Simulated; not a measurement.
Consider the redistribution: `[CH3][GeH]([F])[N]=C=O` + `[SH][GaH][Cl]` → `[CH3][GeH]([F])[SH]` + `O=C=[N][GaH][Cl]`.

Gas-phase electronic energies from the program, PBE0-D4/def2-TZVP geometries. CCSD(T)/CBS adds triple-zeta CCSD(T) − MP2 to the extrapolated MP2 energy (def2 sets, frozen cores). Functionals use def2-TZVPP. For Ga, Ge outer-core shells are correlated without core-valence functions, which leaves a few kJ/mol of doubt a bond. Scalar relativity is left out up to krypton. One conformer a species, not always the lowest.

```csv
level,ΔE (kJ/mol)
LDA (SPW92),15.2
BLYP-D4,12.1
PBE0-D4,14.1
CAM-B3LYP-D4,14.4
CAM-B3LYP,15.1
LC-ωPBE,14.7
CCSD(T)/def2-TZVPP,14.4
CCSD/CBS(def2),14.8
```

Task: What does CCSD(T)/CBS give? (Best estimate.)

Result: the program gave: +14.4 kJ/mol. The listed levels differ from it by 0.8, -2.3, -0.3, 0.0, 0.7, 0.3, 0.0, 0.4 kJ/mol.

Largest T1 diagnostic among the species: 0.015.

Leaving LDA and LC-ωPBE aside and taking each functional with its dispersion term where it has one, the values, not all of them listed here, spread over 4.2 kJ/mol, from revPBE-D4 to B97M-V.

CCSD(T)/CBS has its own doubt, a few kJ/mol and more with outer-core shells, so smaller differences from it don't rank the levels.

Wall times of runs on species here (5 to 10 atoms): revPBE-D4/def2-TZVPP single point (4 runs), 1 to 2.2 s each; PBE0-D4/def2-TZVP vibrational analysis (4 runs), 62 s to 3.3 min each. They ran on 2 to 4 threads of Arm Neoverse V2 or Intel Xeon Platinum 8581C (where recorded). Some hosts were shared, and the program was a development build.
